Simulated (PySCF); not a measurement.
MgAt at UHF

Level: UHF. PySCF, scalar-relativistic core potentials, basis sets Mg def2-SVPD, At def2-SVPD with ECP60.

- state: ²Σ⁺ (doublet), unpaired electrons σ ↑
- bond length: 5.142 bohr
- harmonic wavenumber: 280 cm⁻¹
- force constant: 0.996 mdyn/Å
- rotational constant Be: 0.1058 cm⁻¹
- anharmonicity ωexe: 0.858 cm⁻¹
- vibration–rotation constant αe: 0.000482 cm⁻¹
- well depth De to Mg + At: 162 kJ/mol
- dissociation energy D0: 161 kJ/mol
- bond order (Mayer): 0.92
- dipole moment (positive dipole means Mg(−)At(+)): -3.57 D

Spin–orbit coupling is left out, which matters for elements this heavy, above all for dissociation energies. Hartree–Fock leaves out correlation, which carries a large part of most bond energies and some tenths to 1 eV of ionisation energies. The state is the lowest determinant that a PBE0 search found; another state may lie lower at other levels.
